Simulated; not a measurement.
Values are calculated unless marked as measured or tabulated.
Problem. Lr VI, 98 electrons, occupied as [Rn] 5f12. Level of theory: scalar-relativistic Kohn-Sham, LDA (Slater exchange, Perdew-Wang correlation), spin-unpolarised, spherical densities, finite nucleus; Fermi nuclear charge, rms radius 5.95 fm (estimated from 0.836 A^(1/3) + 0.57 fm) (a radial shooting solver on a logarithmic mesh with Libxc functionals). Some entries of the table are withheld. Estimate them.

orbital,occ.,eigenvalue (hartree),<r^2> (bohr^2),<1/r> (bohr^-1)
1s,2,-5648.482,0.0001871,152.9
2s,2,-1107.221,0.002751,36.12
2p,6,(1),0.002642,27.98
3s,2,-291.0504,(2),13.13
3p,6,-228.9865,0.02001,(3)
3d,10,-184.2655,(4),9.951
4s,2,-80.54794,0.07985,5.760
4p,6,-60.37253,0.09670,(5)
4d,10,-43.33976,0.1043,4.400
4f,14,-26.44085,0.09722,4.060
5s,2,-20.70590,0.3194,2.693
5p,6,-14.13669,0.4162,2.268
5d,10,-8.18760,0.5528,1.915
6s,2,-4.82520,(6),1.171
6p,6,-3.19683,2.200,0.9236
5f,12,-2.72970,1.013,1.414

Solution. 
(1) 2p eigenvalue (hartree): -877.9783
(2) 3s <r^2> (bohr^2): 0.01770
(3) 3p <1/r> (bohr^-1): 10.89
(4) 3d <r^2> (bohr^2): 0.01686
(5) 4p <1/r> (bohr^-1): 4.886
(6) 6s <r^2> (bohr^2): 1.452

Cost: the run behind this took 0.13 s on one thread (processor not recorded).
